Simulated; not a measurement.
```yaml
crystal:
  periodic: [false, false, false]
  atoms:
    - {symbol: Se, position_ang: [-0.181666, 1.359439, -0.506916]}
    - {symbol: Se, position_ang: [-1.224040, -0.692970, 0.399446]}
    - {symbol: Te, position_ang: [1.405706, -0.666469, 0.107469]}
basis:
  gaussian: {orbitals: def2-TZVP, initial_orbitals: start.molden}
magnetization: {spin_polarized: true, initial_magnetization: 2}
hamiltonian: {xc: pbe}
correlation: {method: rpa}
scf: {omitted_lower_state_checks: [starts]}
```

The file start.molden holds the orbitals of an earlier run on this structure, at another level or in another basis.

```sh
$ dft run in.yaml --threads 4 --pin off --events-out ev --progress --plain --max-ram 3916MiB
```

Output, abridged:

```
Functional definition: PBE
1133 factors; integrals over basis functions are off by at most 7.5e-4 eV
mean field evaluation 1: about -137972.7432 eV, gradient 8.3e0 eV
mean field evaluation 2: about -137972.8614 eV, gradient 2.0e-1 eV
mean field evaluation 4: about -137972.8604 eV, gradient 6.0e-3 eV
mean field evaluation 8: about -137972.8604 eV, gradient 2.2e-6 eV
mean field -137972.86044052 eV, -5070.4090998255 hartree, gradient 2.3e-6 eV, S^2 2.003475; 0 other end points of the search recorded, 0 dependent functions left out
22 core orbitals not correlated: weight in the atoms' cores, before any rotation towards them, 1.000 or more for the frozen orbitals, at most 0.000 for the correlated occupied ones
reference -137869.48792074 eV, -5066.6102297920 hartree; 25, 23 occupied and 99, 101 virtual orbitals, 1133 factors
Error: the energy between an occupied orbital and the lowest state that it is excited into in its spin channel is -0.0481 eV and must be positive: a state without a gap has no random-phase energy
```

(1) Can the result of this run be used?

Answers

(1) No. The run stopped with an error. The reference has no gap: an occupied orbital lies above an empty one, and the correlation energy can't be formed.

The run behind this (3 atoms in its input) lasted 2.8 s of wall time on 4 threads of Arm Neoverse V1. The host was shared, and the program was a development build.
